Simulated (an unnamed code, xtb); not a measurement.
PBE-D3(BJ) against PBE0-D3(BJ) for TeO2, multiplicity 1. Each level is taken at its own relaxed geometries (xtb for GFN-FF, GFN1-xTB, GFN2-xTB; the unnamed code for the rest; where no basis is named, def2-TZVP with def2 ECPs; DFT functionals carry a dispersion term only where D3 is named).

The structure compared is the lowest at PBE0-D3(BJ) among those that both levels reach and that pass the checks made (modes over 15 cm⁻¹, clear bonding, no singlet with degenerate open orbitals and, where defined, T1 under 0.022 for singlets or 0.03 for open shells and <S²> within 0.1 of the pure value). Its geometry at PBE-D3(BJ):

```xyz
3

Te     0.0000     0.5746     0.0000
O      0.0000    -0.4622     1.4892
O      0.0000    -0.4622    -1.4892
```
Charge 0, spin multiplicity 1.

```
quantity                               GFN-FF  GFN1-xTB  GFN2-xTB  PBE-D3(BJ)  PBE0-D3(BJ)
-------------------------------------  ------  --------  --------  ----------  -----------
mean O–Te bond (Å)                      1.828     1.776     1.760       1.815          [?]
highest mode (cm⁻¹)                         -       881       794         835          [?]
harmonic zero-point energy (kcal/mol)       -      2.89      2.65        2.76          [?]
```

**Question.** Estimate the withheld PBE0-D3(BJ) values from the levels shown.

**Answer.** 
- mean O–Te bond (Å), PBE0-D3(BJ): 1.780
- highest mode (cm⁻¹), PBE0-D3(BJ): 915
- harmonic zero-point energy (kcal/mol), PBE0-D3(BJ): 3.03

PBE-D3(BJ) − PBE0-D3(BJ): mean O–Te bond (Å) +0.035; highest mode (cm⁻¹) -80; harmonic zero-point energy (kcal/mol) -0.27.

A dash: that level gave no like point that passes the checks, or, for GFN-FF, its modes and saddle points are not compared.

The ab initio and DFT runs are restricted. Only some starts were tried; other isomers or loose complexes may lie lower. Modes are matched by rank, not by symmetry. CCSD(T) was run as well, but none of its ends passes the checks.

PBE0-D3(BJ) is itself an approximate functional, so these are differences between two approximations. Differences are taken before rounding.
GFN-FF builds its bonding topology from the geometry at which each relaxation starts.
Bonds are judged by distance (1.2 times the sum of covalent radii, 1.32 for bridging hydrogen, 1.5 where pieces are held stiffly; atoms across a flat four-ring of two O, N, S or halogen bridges, and doubly bridged s-block atoms, are not joined).
